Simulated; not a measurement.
Problem. Calculated with a radial shooting solver on a logarithmic mesh with Libxc functionals: scalar-relativistic Kohn-Sham, LB94 model potential, spin-polarised, spherical densities, finite nucleus; open shells are filled with parallel spins first (spin-orbit coupling, left out, can overturn this in heavy ions); Fermi nuclear charge, rms radius of each element as measured or else 0.836 A^(1/3) + 0.57 fm. Response by self-consistent Sternheimer equations with the Hartree and adiabatic LDA kernel, the relativistic mass of each level held fixed and spin-orbit coupling left out. For heavy and open-shell atoms this level of theory can miss by tens of per cent. Rank Hf, Db, Ag+, C+, S, Ho, Si, Tl+, Nb+, Sn (NIST ground configurations) by static dipole polarisability, largest first.

Solution. Ho 109.3, Hf 74.10, Db 59.37, Sn 49.97, Si 39.95, Nb+ 23.16, S 19.94, Tl+ 17.16, Ag+ 9.385, C+ 6.046 bohr^3.

Time and hardware: 10 timed runs behind this took 0.17 to 2.1 s of wall time each (median 0.94 s), on one thread (processor not recorded).
